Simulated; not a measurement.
The numbers below are computed, except where a source is named.
Species: Xe IV. Configuration: [Kr] 4d10 5s2 5p3. Code: a radial shooting solver on a logarithmic mesh with Libxc functionals. Model: scalar-relativistic Kohn-Sham, MS2 meta-GGA, spin-polarised, spherical densities, finite nucleus; open shells are filled with parallel spins first (spin-orbit coupling, left out, can overturn this in heavy ions); meta-GGA in the generalised Kohn-Sham scheme; Fermi nuclear charge, rms radius 4.7859 fm.

Unscreened Slater integrals over Kohn-Sham orbitals (cm^-1). They are taken over the spin-up orbitals. Empty in this configuration: 5d.

| integral | value |
|---|---|
| F0(5p,5p) | 98792 |
| F2(5p,5p) | 54349 |
| F0(5p,5s) | 104440 |
| G1(5p,5s) | 71163 |
| F0(5p,4d) | 122070 |
| F2(5p,4d) | 35469 |
| G1(5p,4d) | 10929 |
| G3(5p,4d) | 10320 |
| F0(5p,4p) | 123950 |
| F2(5p,4p) | 31030 |
| G0(5p,4p) | 6030.8 |
| G2(5p,4p) | 7808.0 |
| F0(5p,5d) | 83044 |
| F2(5p,5d) | 41564 |
| G1(5p,5d) | 48249 |
| G3(5p,5d) | 30336 |
| F0(5s,5s) | 111620 |
| F0(5s,4d) | 135580 |
| G2(5s,4d) | 16228 |
| F0(5s,4p) | 138040 |
| G1(5s,4p) | 9722.4 |
| F0(5s,5d) | 85917 |
| G2(5s,5d) | 31323 |
| F0(4d,4d) | 226600 |
| F2(4d,4d) | 115080 |
| F4(4d,4d) | 76565 |
| F0(4d,4p) | 240890 |
| F2(4d,4p) | 123080 |
| G1(4d,4p) | 156560 |
| G3(4d,4p) | 97348 |
| F0(4d,5d) | 95132 |
| F2(4d,5d) | 20548 |
| F4(4d,5d) | 9019.6 |
| G0(4d,5d) | 5119.2 |
| G2(4d,5d) | 6115.4 |
| G4(4d,5d) | 4991.1 |
| F0(4p,4p) | 258320 |
| F2(4p,4p) | 136060 |
| F0(4p,5d) | 96306 |
| F2(4p,5d) | 18109 |
| G1(4p,5d) | 6859.4 |
| G3(4p,5d) | 5363.1 |
| F0(5d,5d) | 73681 |
| F2(5d,5d) | 39179 |
| F4(5d,5d) | 26319 |

Derived for the open shells (J is the average intra-shell exchange parameter used in DFT+U). 5p: J = F2/5 = 10870 cm^-1.

Run time: the calculation behind this took 0.35 s of wall time on one thread (processor not recorded).
